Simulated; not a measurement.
Reaction (substitution at a C–C bond): `Cc1ccc(O)c(O)c1` + `FC([SiH3])S` → `CSC(F)[SiH3]` + `Oc1ccccc1O`

Gas-phase electronic energies from the program, PBE0-D4/def2-TZVP geometries. CCSD(T)/CBS adds triple-zeta CCSD(T) − MP2 to the extrapolated MP2 energy (def2 sets, frozen cores). One conformer a species, not always the lowest.

```
          species  CCSD(T)/CBS(def2) energy (Eh)
`Cc1ccc(O)c(O)c1`                     -421.53298
    `FC([SiH3])S`                     -827.68200
   `CSC(F)[SiH3]`                     -866.94191
     `Oc1ccccc1O`                     -382.26917
```

Q: Work out ΔE.

A: ΔE = (-866.94191) + (-382.26917) − (-421.53298) − (-827.68200) = 0.00390 Eh = +2.4 kcal/mol.

Largest T1 diagnostic among the species: 0.012.

In def2-TZVPP, CCSD(T) changes the Hartree–Fock value by +1.2 kcal/mol (the triples alone add −0.0 kcal/mol) and MP2 changes it by +1.2 kcal/mol.

Wall-clock times of runs on species here: PBE0-D4/def2-TZVP vibrational analysis (2 runs), 1.9 to 2.3 min each. They ran on 2 threads of AMD EPYC 7R13 or Arm Neoverse V1, plus one NVIDIA H100 GPU for one of the runs. Shared hosts and GPUs; development build.
